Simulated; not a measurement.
Computed order of ionisation of polonium. At each step one electron was removed from each of the four highest sub-shells of the ion before, moves of one valence electron (up to charge 6) and mostly the configuration listed by NIST too were tried, and the lowest configuration was kept. Calculated with a radial shooting solver on a logarithmic mesh with Libxc functionals: scalar-relativistic Kohn-Sham, PBE, spin-polarised, spherical densities, finite nucleus; Fermi nuclear charge, rms radius of each element as measured or else 0.836 A^(1/3) + 0.57 fm. Open shells are filled with parallel spins first.

| species | lowest configuration found | NIST configuration | margin to the next tried (eV) | IE (eV) | NIST IE (eV) | kind |
|---|---|---|---|---|---|---|
| Po | [Hg] 6p4 | same | 11.425 | 8.219 | 8.418 | exp. |
| Po+ | [Hg] 6p3 | same | 12.210 | 17.762 | 19 | semi-emp. |
| Po2+ | [Hg] 6p2 | same | 10.659 | 26.099 | 27 | semi-emp. |
| Po3+ | [Hg] 6p1 | same | 12.009 | 34.838 | 36 | theory |
| Po4+ | [Hg] | same | 13.612 | 59.359 | 57 | theory |
| Po5+ | [Xe] 4f14 5d10 6s1 | same | 15.625 | 71.845 | 69 | theory |
| Po6+ | [Xe] 4f14 5d10 | same | 23.736 | 110.24 | 108 | theory |
| Po7+ | [Xe] 4f14 5d9 | same | 75.429 | 128.75 | 125 | theory |
| Po8+ | [Xe] 4f14 5d8 | same | 76.707 | 147.81 | 146 | theory |
| Po9+ | [Xe] 4f14 5d7 | same | 78.016 | 167.35 | 166 | theory |
| Po10+ | [Xe] 4f14 5d6 | same | 79.350 | 187.30 | 186 | theory |
| Po11+ | [Xe] 4f14 5d5 | same | 80.706 | 213.86 | 209 | theory |
| Po12+ | [Xe] 4f14 5d4 | same | 75.808 | 235.38 | 235 | theory |
| Po13+ | [Xe] 4f14 5d3 | same | 77.996 | 257.30 | 257 | theory |

Reference values: NIST Atomic Spectra Database (exp. = measured, semi-emp. = semi-empirical, theory = theoretical value adopted there). Open shells are spherical and high-spin; term and fine-structure splittings are not resolved. Spin-orbit splitting is averaged out at the scalar-relativistic level.

Beside tabulated values, note that scalar-relativistic runs lack spin-orbit coupling.

Cost: 15 timed runs behind this took 0.2 to 2.5 s of wall time each (median 0.21 s), on one thread (processor not recorded).
